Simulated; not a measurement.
ZrMeF3 (CH3F3Zr). The state is a singlet with charge 0. Geometry relaxed at PBE0-D4/def2-SVP.

```xyz
8

Zr    0.552   -0.536   -0.717
C    -0.603    0.585    0.782
H    -1.221   -0.094    1.398
H    -1.280    1.313    0.301
H     0.064    1.144    1.463
F     1.503    0.763   -1.727
F    -0.721   -1.486   -1.760
F     1.704   -1.689    0.260
```

In the def2 sets Zr takes a core potential; there is no spin–orbit coupling.

**Question.** Estimate the harmonic wavenumbers at RKS PBE0-D4/def2-SVP (unscaled). Is this a minimum?

**Answer.** 86, 141, 141, 157, 159, 159, 505, 505, 527, 676, 707, 707, 1172, 1394, 1394, 3023, 3132, 3132 cm⁻¹. Yes, no mode is imaginary beyond noise. Zero-point energy 106.0 kJ/mol. Run time 46 s (4 threads of Arm Neoverse V2 on a shared host).
